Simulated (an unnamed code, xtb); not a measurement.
C4H6GeO: 3 structures ranked

3 gas-phase structures of C4H6GeO, from a drawn sample of its isomers (lower ones may exist). Each was relaxed with GFN2-xTB; where two conformers were screened, the lower at r2SCAN-D4/def2-SVP is listed:

A. `C=[C]1C=C[O][GeH2]1`, a singlet
B. `C=C1C=C1[O][GeH3]`, a singlet
C. `[GeH3][c]1ccco1`, a singlet

Question: Estimate their order in r2SCAN-D4/def2-SVP energy at these geometries, lowest first.

Answer: Calculated order at r2SCAN-D4/def2-SVP: A (0.0), C (4.2), B (55.1) kcal/mol.

Energies above the lowest of each column, in kcal/mol; the last columns are at PBE0-D3(BJ)/def2-SVP geometries:

| structure | GFN2-xTB | HF/STO-3G | r2SCAN-D4/def2-SVP | PBE0-D3(BJ)/def2-SVP | CCSD(T)/def2-SVP + ΔMP2/def2-TZVPP |
| --- | --- | --- | --- | --- | --- |
| A | 9.9 | 15.5 | 0.0 | 0.0 | 0.0 |
| C | 0.0 | 0.0 | 4.2 | 2.5 | 8.0 |
| B | 50.3 | 81.8 | 55.1 | 53.6 | 58.9 |

CCSD(T)/def2-SVP + ΔMP2/def2-TZVPP puts A lowest; GFN2-xTB picks C, HF/STO-3G picks C. Flexible structures stand in one conformer each, not always the lowest. The ΔMP2 step shifts differences by up to 4.2 kcal/mol, which makes them less sure. ΔMP2 is the change of the MP2 energy from the smaller to the larger basis.

Programs: unnamed code, xtb 6.7.1.

Wall times with 12 atoms in the input: unnamed code (15 runs), 0.24 to 28 s each. They ran on 4 threads of Arm Neoverse V1. The times give a sense of scale. The hosts were shared, and the unnamed code was a development build.
